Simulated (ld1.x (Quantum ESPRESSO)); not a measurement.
**Pseudopotential generation for copper (Cu): PAW, LDA (PZ), scalar-relativistic.**

```json
{"Element": "Cu", "Generator": "ld1.x (Quantum ESPRESSO) 7.5", "Type": "PAW", "Functional": "LDA (PZ)", "Relativity": "scalar-relativistic", "Frozen core": "[Ne] 3s2", "Valence charge": "17", "Reference configuration": "3p6 3d10 4s1 4p0", "Partial waves": "4s (bound): rcut 2.00, rcutus 2.75 bohr; 4s channel at 1.7 Ry: rcut 2.00, rcutus 2.75 bohr; 3p (bound): rcut 1.15, rcutus 1.60 bohr; 4p (bound, empty): rcut 1.15, rcutus 1.60 bohr; 3d (bound): rcut 1.25, rcutus 1.40 bohr; 3d channel at 2.7 Ry: rcut 1.25, rcutus 1.40 bohr", "Local potential": "all-electron potential smoothed inside 2.25 bohr (lloc = -1)", "Core correction": "Bessel-smoothed model core inside 1.40 bohr", "Augmentation charge": "BESSEL, radius 1.10 bohr"}
```

Calculated quality:

```
Cutoffs needed                            : 60 Ry and 100 Ry (the cutoffs (Ry, on a coarse ladder) from which the occupation-weighted sum of valence levels, in a spherical-Bessel basis at the reference potential, stays within 10 and 1 mRy of its value at 400 Ry)
Ghost test                                : no extra level below or beside the all-electron valence levels (s, p, d, f tested) (spherical-Bessel basis up to 400 Ry, 20 bohr box)
Configuration tests                       : test run stopped at test 6 of 9 (negative rho), 4 before it not solved; not counted: 3p6 3d10 4s0 4p0 (solver errors, printed error -3492 eV); 3p6 3d9 4s0 4p0 (solver errors, printed error -3226 eV); 3p6 3d8 4s0 4p0 (solver errors, printed error -2924 eV); 1 more
Lowest eigenvalue of the overlap operator : 0.08 (p channel)
```

Generation and tests took about 4.5 s on one core of a shared server CPU.
